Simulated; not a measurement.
A set of 12 reactions (ligand exchange), with CCSD(T)/CBS values in kJ/mol:

```tsv
reaction	ΔE
`CBF` + `C[NH][GeH3]` → `C[N]([GeH3])BF` + CH₄	-140.1
`C[SiH]([SiH3])CF` + `[CH3][Mg][OH]` → `[CH3][Mg][O][SiH3]` + `C[SiH2]CF`	-125.0
`B[SiH](B)CF` + `[NH2][Al]([F])[SH]` → `B[NH][Al]([F])[SH]` + `B[SiH2]CF`	-139.1
`N[SiH2]CBCl` + `[SiH3][SeH]` → `[SiH3][Se]BCl` + `C[SiH2]N`	-49.0
`C[SiH](Cl)S[SiH2]Cl` + `F[Si](F)(S)Cl` → `F[Si](F)(Cl)S[SiH2]Cl` + `C[SiH](S)Cl`	5.6
`C[Se][SiH3]` + `OB(O)[SiH3]` → `OB([SiH3])O[SiH3]` + `C[SeH]`	-38.6
`[OH][GeH]([F])[SiH3]` + `BC[SiH2]S` → `BC[SiH2]S[SiH3]` + `[OH][GeH2][F]`	-49.4
`O[SiH](F)[O][GeH3]` + CH₃OH → `C[O][GeH3]` + `O[SiH](O)F`	18.1
`CN[Si](Cl)(Cl)Cl` + H₂Se → `Cl[Si](Cl)(Cl)[SeH]` + CH₃NH₂	15.1
`[NH2][SbH][SiH3]` + `N=C[O][AlH2]` → `[AlH2][O]/C=N\[SiH3]` + `[NH2][SbH2]`	-12.7
`OB[SiH]1SS1` + `OCS` → `OBSCO` + `[SiH2]1SS1`	-92.8
`N[Si@H](F)S[Si@@H](N)Cl` + `OCF` → `N[SiH](F)OCF` + `N[SiH](S)Cl`	-41.7
```

Computed with an electronic-structure code on PBE0-D4/def2-TZVP structures; ΔE is electronic, products minus reactants. CCSD(T)/CBS is the MP2 limit (def2-TZVPP, def2-QZVPP) plus CCSD(T) − MP2 in def2-TZVPP, frozen cores. This one scheme is used for every species. DFT in def2-TZVPP. B3LYP here is the variant with VWN-RPA as its local correlation; programs differ in this. def2 core potentials past Kr. For Ge, Mg, Sb, Se outer-core shells are correlated without core-valence functions, which leaves a few kJ/mol of doubt a bond. Scalar relativity is left out up to krypton. One conformer a species, not always the lowest. Close contacts that the SMILES don't draw, and that count in the energies: H···Al 2.02 Å in `B[NH][Al]([F])[SH]`.

Task: Give the mean, mean absolute and largest difference (level minus CCSD(T)/CBS, kJ/mol) for: PBE-D4, PBE0-D4, ωB97X-V, ωB97M-V, PBE, r2SCAN, PBE0, B3LYP, HF/def2-TZVPP, SCS-MP2/def2-TZVPP, CCSD(T)/def2-TZVPP, MP2/def2-QZVPP, SCS-MP2/def2-QZVPP, CCSD/CBS(def2). (Best estimate.)

Result: Computed: 
```
             level  mean  mean absolute  largest
            PBE-D4   5.9            8.3     28.3
           PBE0-D4   4.3            5.3     19.8
           ωB97X-V   1.2            3.0      6.0
           ωB97M-V  -0.5            3.0     -7.0
               PBE   5.7            8.7     24.3
            r2SCAN   0.4            2.3      7.0
              PBE0   4.0            5.5     16.0
             B3LYP   0.8            4.8     19.0
     HF/def2-TZVPP  -3.1           12.1    -28.6
SCS-MP2/def2-TZVPP  -3.7            4.4    -11.5
CCSD(T)/def2-TZVPP  -0.7            2.1      5.7
    MP2/def2-QZVPP  -3.3            4.0    -10.6
SCS-MP2/def2-QZVPP  -3.4            3.8    -12.0
    CCSD/CBS(def2)   0.2            2.2     -4.2
```

The largest T1 diagnostic in the set is 0.015, for `OB[SiH]1SS1` (customary mark 0.02).

CCSD(T)/CBS is a level of theory with its own doubt, and the functionals carry their triple-zeta basis error, so these figures describe this set and don't rank the functionals.

Wall-clock times of runs on species here (3 to 14 atoms): PBE-D4/def2-TZVPP single point (48 runs), 0.3 to 11 s each on 2 to 8 threads, plus one NVIDIA H100 GPU for 3 of the runs; B97M-V/def2-TZVPP single point (36 runs), 1 to 22 s each on 2 to 8 threads; CCSD(T)/def2-QZVPP single point (7 runs), 3.1 s to 5.6 min each on 2 threads, plus one NVIDIA H100 GPU for 3 of the runs; wB97M-V/def2-TZVPP single point (48 runs), 0.9 to 26 s each on 2 to 8 threads, plus one NVIDIA H100 GPU for 3 of the runs; PBE0-D4/def2-TZVP relaxation (48 runs), 0.85 s to 2.6 min each on 2 to 8 threads, plus one NVIDIA H100 GPU for 3 of the runs; PBE0-D4/def2-TZVP vibrational analysis (36 runs), 1.7 s to 4.4 min each on 2 to 8 threads. They ran on various AMD EPYC, Arm Neoverse and Intel Xeon processors (where recorded). Some hosts and some GPUs were shared with other jobs. The program was a development build.
